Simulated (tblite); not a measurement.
Compound: C3H5Cl3OSi.
Numbering: `[Cl:1]/[CH:2]=[CH:3]/[O:4][Si@H:5]([Cl:6])[CH2:7][Cl:8]` (hydrogens: H9 on C2; H10 on C3; H11 on Si5; H12, H13 on C7)

Computed with GFN2-xTB (tblite), gas phase: L-BFGS steps from a force-field or distance-geometry start until the largest atomic force falls under 0.01 eV/Å.

Step 33: E = -774.9695 eV
```
atom  x, y, z in Å  |  force x, y, z in eV/Å
Cl1    -3.3076   -0.1128   -1.6786   -0.030  -0.015  -0.048
C2     -1.9588    0.0971   -0.6476    0.016   0.021   0.034
C3     -1.4864   -0.8963    0.0904   -0.006  -0.052   0.035
O4     -0.4489   -0.8024    0.9435    0.003   0.024   0.025
Si5     0.8184    0.1924    1.1479   -0.013   0.065   0.031
Cl6     0.3058    2.0686    1.6812   -0.031  -0.050  -0.012
C7      1.7739    0.3400   -0.5017    0.057  -0.040  -0.057
Cl8     2.6102   -1.2073   -0.8441   -0.013   0.051  -0.001
H9     -1.5470    1.0918   -0.6316    0.021   0.075  -0.007
H10    -1.9160   -1.8871    0.0686   -0.058  -0.068   0.013
H11     1.5078   -0.5135    2.2065    0.008  -0.006  -0.031
H12     2.5348    1.1158   -0.5043    0.044  -0.014   0.023
H13     1.1094    0.5141   -1.3479    0.001   0.010  -0.006
```

Step 34: E = -774.9710 eV
```
atom  x, y, z in Å  |  force x, y, z in eV/Å
Cl1    -3.3310   -0.1232   -1.6690    0.002  -0.024  -0.034
C2     -1.9669    0.0893   -0.6571    0.015   0.037   0.054
C3     -1.4945   -0.8944    0.0942   -0.017  -0.053   0.010
O4     -0.4520   -0.7964    0.9404    0.002   0.018   0.003
Si5     0.8197    0.1911    1.1454    0.001   0.076   0.022
Cl6     0.3090    2.0661    1.6852   -0.028  -0.051  -0.018
C7      1.7876    0.3436   -0.4977    0.022  -0.006  -0.041
Cl8     2.6105   -1.2048   -0.8570    0.002   0.028   0.004
H9     -1.5494    1.0816   -0.6582    0.023   0.082  -0.009
H10    -1.9283   -1.8831    0.0862   -0.070  -0.085   0.024
H11     1.5074   -0.5197    2.2015    0.008  -0.010  -0.022
H12     2.5535    1.1145   -0.4867    0.053  -0.022   0.028
H13     1.1301    0.5357   -1.3449   -0.015   0.010  -0.021
```

Step 35: E = -774.9722 eV
```
atom  x, y, z in Å  |  force x, y, z in eV/Å
Cl1    -3.3508   -0.1321   -1.6622    0.045  -0.028  -0.011
C2     -1.9742    0.0829   -0.6645    0.007   0.040   0.065
C3     -1.5030   -0.8932    0.0984   -0.022  -0.039  -0.011
O4     -0.4562   -0.7897    0.9390    0.001   0.004  -0.022
Si5     0.8208    0.1908    1.1430    0.009   0.054  -0.005
Cl6     0.3085    2.0619    1.6880   -0.026  -0.027  -0.016
C7      1.8003    0.3461   -0.4949   -0.017   0.038  -0.014
Cl8     2.6115   -1.2021   -0.8693    0.016  -0.001   0.006
H9     -1.5515    1.0735   -0.6809    0.015   0.063  -0.008
H10    -1.9407   -1.8806    0.1031   -0.067  -0.071   0.033
H11     1.5101   -0.5244    2.1950    0.004  -0.013  -0.014
H12     2.5710    1.1123   -0.4692    0.056  -0.031   0.026
H13     1.1497    0.5552   -1.3431   -0.023   0.012  -0.029
```

**Question.** Estimate the geometry and energy of step 36. (The exact step hangs on the optimiser's Hessian estimate; all steps are aligned on step 35, rigid shifts and turns removed.)

**Answer.** E = -774.9732 eV, largest force 0.075 eV/Å
```
atom  x, y, z in Å  |  force x, y, z in eV/Å
Cl1    -3.3588   -0.1364   -1.6608    0.070  -0.026   0.005
C2     -1.9782    0.0801   -0.6668   -0.005   0.033   0.060
C3     -1.5090   -0.8930    0.1019   -0.015  -0.022  -0.017
O4     -0.4603   -0.7849    0.9403    0.007  -0.013  -0.038
Si5     0.8210    0.1914    1.1410    0.007   0.012  -0.029
Cl6     0.3036    2.0578    1.6888   -0.024   0.005  -0.010
C7      1.8075    0.3471   -0.4941   -0.039   0.060   0.011
Cl8     2.6131   -1.2004   -0.8769    0.021  -0.021   0.008
H9     -1.5525    1.0700   -0.6912    0.008   0.037  -0.004
H10    -1.9491   -1.8804    0.1132   -0.053  -0.038   0.037
H11     1.5149   -0.5260    2.1886   -0.003  -0.014  -0.008
H12     2.5818    1.1094   -0.4585    0.052  -0.030   0.019
H13     1.1615    0.5658   -1.3432   -0.024   0.017  -0.035
```

The energy changes by -0.0010 eV. The first-order estimate −F·Δx gives -0.0014 eV and the mean of the old and new forces, exact on a quadratic surface, -0.0010 eV. The step makes an angle of 79° with the force vector and moves no atom by more than 0.016 Å.

The cost below is that of the whole relaxation. On one thread of an Arm Neoverse V2 (shared host), this took 0.64 s of wall time.
